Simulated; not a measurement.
Consider the formal exchange of groups at a C–N bond: `CN(C)[SiH3]` + `Cc1ccno1` → `Cc1cc(C)on1` + `CN[SiH3]`.

Isolated molecules relaxed with PBE0-D4/def2-TZVP; ΔE leaves out vibrations. CCSD(T)/CBS adds triple-zeta CCSD(T) − MP2 to the extrapolated MP2 energy (def2 sets, frozen cores). DFT in def2-TZVPP. HSE06 is defined as in plane-wave codes.

| level | ΔE (kcal/mol) | difference from CCSD(T)/CBS |
| --- | --- | --- |
| r2SCAN-D4 | -11.5 | -0.1 |
| r2SCANh-D4 | -11.7 | -0.3 |
| HSE06-D4 | -11.5 | -0.1 |
| BHLYP-D4 | -11.5 | -0.1 |
| ωB97M-V | -11.3 | 0.1 |
| B2PLYP | -11.4 | 0.0 |
| PBE0 | -11.8 | -0.4 |
| r2SCANh | -11.7 | -0.3 |
| HF/def2-SVP | -11.4 | 0.0 |
| MP2/def2-SVP | -10.4 | 1.0 |
| CCSD/def2-SVP | -10.1 | 1.3 |
| CCSD(T)/def2-SVP | -9.9 | 1.5 |
| HF/def2-QZVPP | -12.6 | -1.2 |
| MP2/def2-QZVPP | -11.3 | 0.1 |
| SCS-MP2/def2-QZVPP | -11.2 | 0.2 |
| CCSD/CBS(def2) | -11.6 | -0.2 |
| CCSD(T)/CBS | -11.4 | 0 |

Largest T1 diagnostic among the species: 0.015.

In def2-TZVPP, CCSD(T) changes the Hartree–Fock value by +1.6 kcal/mol (the triples alone add +0.3 kcal/mol) and MP2 changes it by +1.5 kcal/mol. Leaving LDA and LC-ωPBE aside and taking each functional with its dispersion term where it has one, the values, not all of them listed here, spread over 1.5 kcal/mol, from r2SCAN0-D4 to revPBE-D4.

CCSD(T)/CBS has its own doubt, a few kJ/mol and more with outer-core shells, so smaller differences from it don't rank the levels.

Wall-clock times of runs on species here (10 to 14 atoms): revPBE-D4/def2-TZVPP single point (4 runs), 1.3 to 3.7 s each on 2 to 4 threads, plus one NVIDIA H100 GPU for one of the runs; PBE0-D4/def2-TZVP vibrational analysis (4 runs), 97 s to 2.8 min each on 2 to 4 threads, plus one NVIDIA H100 GPU for one of the runs. They ran on various AMD EPYC and Intel Xeon processors (where recorded). Some hosts and some GPUs were shared, so the times are rough. The program was a development build.
